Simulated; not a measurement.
The numbers below are computed, except where a source is named.
Mg3.75+, configuration [He] 2s2 2p(up 2.75, down 1.5) (fractional occupations, a model configuration).

Level of theory: scalar-relativistic Kohn-Sham, PBEsol, spin-polarised, spherical densities, finite nucleus; Fermi nuclear charge, rms radius 3.057 fm (a radial shooting solver on a logarithmic mesh with Libxc functionals).

Energy parts (hartree):
total: -193.09579
kinetic: 193.38023
electron-nucleus: -441.05428
Hartree: 68.41119
exchange-correlation: -13.83293

Orbitals (lengths in bohr, moments of r in powers of bohr):
| orbital | occ. | eigenvalue (hartree) | <r^2> | <r> |
|---|---|---|---|---|
| 1s up | 1 | -49.45444 | 0.02304 | 0.1308 |
| 1s down | 1 | -49.38791 | 0.02298 | 0.1306 |
| 2s up | 1 | -5.65327 | 0.5067 | 0.6530 |
| 2s down | 1 | -5.52124 | 0.5148 | 0.6579 |
| 2p up | 2.75 | -4.48342 | 0.4655 | 0.6111 |
| 2p down | 1.5 | -4.33777 | 0.4785 | 0.6189 |

The highest occupied level is 2p down at -118.04 eV. Spin moment in Bohr magnetons: 1.25. The spin density at the nucleus is -0.214 e/bohr^3 (1s -1.010, 2s 0.796). The density falls to 0.001 e/bohr^3 at r = 1.93 bohr.

Timing: the calculation behind this took 0.08 s (wall time) on one thread (processor not recorded).
